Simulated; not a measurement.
System: C$_{2}$H$_{6}$F$_{2}$Si (charge 0, singlet). SMILES: C[Si](F)(F)C
Geometry: optimised at B3LYP-D3(BJ)/def2-TZVP.

Computed values are from the program. Cores are frozen in the correlated levels unless marked. Open shells are spin-unrestricted. No spin-orbit coupling. No relativistic terms. CBS(X,Y): correlation extrapolated as X^-3; Hartree-Fock from the larger set. The bracket is a focal-point correction in the basis named.

```yaml
atomisation energy De: 4448.5 kJ/mol at CCSD(T)/CBS(aug-cc-pV(T+d)Z,aug-cc-pV(Q+d)Z)
vertical ionisation energy (to the doublet): 11.65 eV at RI-MP2/CBS(aug-cc-pV(T+d)Z,aug-cc-pV(Q+d)Z)+[CCSD(T)-MP2]/aug-cc-pV(T+d)Z
total_energy: -568.5443 Eh at CCSD(T)/CBS(aug-cc-pV(T+d)Z,aug-cc-pV(Q+d)Z)
dipole_moment: 2.35 D at CCSD(T)/aug-cc-pV(D+d)Z
T1 diagnostic: 0.011 at CCSD/aug-cc-pV(Q+d)Z
```
